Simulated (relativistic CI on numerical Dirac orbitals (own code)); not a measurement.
Radial Dirac CI calculation of Ac²⁺.

Command:

```sh
python run_levels.py task.json out
```

Input:

```
atom Ac  Z=89  charge=2  electrons=87
nucleus A=227  rms_radius_fm=5.6697
hamiltonian dirac-coulomb  breit=on  qed=on  c_scale=1
orbitals kli  potential=per-configuration
slater_scale 1
correlation none
mixing on
grid step=0.03 r_max=161.85
scf mixing=0.4 start=green max_iterations=150 tolerance=2e-08 node_fill=0.05
configurations
  [Rn] 7s
  [Rn] 6d
  [Rn] 7p
end
```

Output:

```
SCF 1: [Rn] 7s
 iter      energy (Ha)   residual   last orbital (Ha)
    1    -25723.205777   2.81e+00     -0.81815
    2    -25757.746221   1.00e+00     -0.65205
    3    -25761.370719   3.12e-01     -0.60995
    4    -25761.652940   9.24e-02     -0.62178
    5    -25761.660730   4.25e-02     -0.61789
    6    -25761.659186   4.35e-03     -0.61239
    7    -25761.659966   6.18e-04     -0.61280
    8    -25761.660082   2.12e-04     -0.61285
    9    -25761.660059   1.23e-05     -0.61281
   10    -25761.660058   3.90e-06     -0.61281
   11    -25761.660058   9.47e-07     -0.61281
   12    -25761.660058   6.09e-08     -0.61281
   13    -25761.660058   2.13e-09     -0.61281
SCF 2: [Rn] 6d
 iter      energy (Ha)   residual   last orbital (Ha)
    1    -25722.746868   2.82e+00     -0.95718
    2    -25757.748742   1.00e+00     -0.63455
    3    -25761.350011   3.14e-01     -0.57716
    4    -25761.634556   9.19e-02     -0.60680
    5    -25761.643175   3.71e-02     -0.59964
    6    -25761.641938   4.83e-03     -0.59221
    7    -25761.642740   6.97e-04     -0.59324
    8    -25761.642854   1.76e-04     -0.59334
    9    -25761.642833   2.26e-05     -0.59332
   10    -25761.642836   2.41e-06     -0.59332
   11    -25761.642836   1.61e-07     -0.59332
   12    -25761.642836   4.78e-08     -0.59332
   13    -25761.642836   1.29e-09     -0.59332
SCF 3: [Rn] 7p
 iter      energy (Ha)   residual   last orbital (Ha)
    1    -25723.165682   2.80e+00     -0.57260
    2    -25757.582769   1.00e+00     -0.47638
    3    -25761.223792   3.12e-01     -0.44985
    4    -25761.503463   8.92e-02     -0.45364
    5    -25761.510997   3.74e-02     -0.45164
    6    -25761.510003   2.39e-03     -0.44915
    7    -25761.510495   2.62e-04     -0.44923
    8    -25761.510546   1.01e-04     -0.44924
    9    -25761.510538   6.79e-06     -0.44922
   10    -25761.510537   2.07e-06     -0.44922
   11    -25761.510537   5.01e-07     -0.44922
   12    -25761.510537   1.33e-08     -0.44922
orbital energies (Ha): 5p1/2 -8.0870  5p3/2 -6.5387  5d3/2 -3.5937  5d5/2 -3.3709  6s -2.0286  6p1/2 -1.4683  6p3/2 -1.2206  7s -0.6128
configuration averages (Ha): Dirac-Coulomb, Breit, QED
  7s                          -25761.660058   33.277605   23.261506
  6d                          -25761.642836   33.277043   23.260732
  7p                          -25761.510537   33.277731   23.260965
levels: no., configuration, term, J, E (cm-1), weight
   1 7s                     2S   1/2              0.0  1.00
   2 6d                     2D   3/2           2072.2  1.00
   3 6d                     2D   5/2           4429.1  1.00
   4 7p                     2P*  1/2          27802.6  1.00
   5 7p                     2P*  3/2          35185.6  1.00
lowest total energy -25705.120946 Ha
end: converged
```

Against the reference input this run has: grid step 0.03, end of the grid at 161.85 bohr. The reference run ends at -25705.121530 Ha with Breit and QED terms.

With so few configurations and no correlation, terms lie too far apart (by 10 to 50 % or more near neutrality), their order can be wrong, and levels of other configurations are missing.
